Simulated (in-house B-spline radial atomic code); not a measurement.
Pa⁸⁺. Computed with a B-spline radial atomic code. Model: all-electron spherical atom, spin shells full or empty, radial basis limit, no spin-orbit coupling, Breit or QED, empty-state partial waves extrapolated as (l+1/2)^-4, RPA, G0W0 and static COHSEX of the highest shell as one setting changes (uncorrelated shells keep exact exchange).

Without the two-electron picture change, core correlation of heavy ions comes too large.

Given: element Pa; charge 8; filled core Xe; hamiltonian one-electron scalar X2C; mean-field start HSE06; highest l of empty states 9; nuclear rms radius 5.6995 fm; highest mean-field shell 6p up.

Shell: 4f 7 7, 5d 5 5, 6s 1 1, 6p 3 0 (electrons up and down).

```
lowest nl shells left uncorrelated  RPA correlation energy (hartree)  G0W0 level (eV)  G0W0 minus most complete (meV)  COHSEX level (eV)  linearised minus solved G0W0 (meV)
                                 0                           -7.5964          -118.62                               0            -120.94                               -23.6
                                 1                           -7.3133          -118.62                             0.4            -120.94                               -23.6
                                 2                           -7.0891          -118.62                             0.4            -120.94                               -23.6
                                 3                           -6.4442          -118.62                             1.3            -120.94                               -23.6
                                 4                           -6.2408          -118.62                             0.9            -120.94                               -23.6
                                 5                                 ?                ?                               ?                  ?                                   ?
                                 6                           -4.5391          -118.62                             5.5            -120.93                               -23.5
                                 7                           -4.3532          -118.62                             0.7            -120.94                               -23.6
                                 8                           -3.7889          -118.65                           -30.6            -121.01                               -23.9
                                 9                           -2.8164          -118.62                             0.6            -120.95                               -23.5
                                10                            -1.413          -118.51                           112.8            -120.74                               -22.4
                                11                            -1.281          -118.51                           113.4            -120.75                               -22.4
                                12                                 ?                ?                               ?                  ?                                   ?
                                13                          -0.15843          -118.05                           572.2            -119.88                               -20.6
                                14                         -0.062647           -118.1                           526.2            -119.62                               -22.1
```

Problem. What follows for lowest nl shells left uncorrelated = 5?

Solution. RPA correlation energy -5.6064 hartree; G0W0 level -118.63 eV; G0W0 minus most complete -4 meV; COHSEX level -120.95 eV; linearised minus solved G0W0 -23.6 meV.

Problem. What follows for lowest nl shells left uncorrelated = 12?

Solution. RPA correlation energy -0.87481 hartree; G0W0 level -118.49 eV; G0W0 minus most complete 130.3 meV; COHSEX level -120.72 eV; linearised minus solved G0W0 -22.8 meV.

Cost: 14 timed runs behind this took 2 to 11 s of wall time each (median 5.2 s), on one thread of Intel Xeon Platinum 8488C (Sapphire Rapids). The hosts were shared with other jobs.
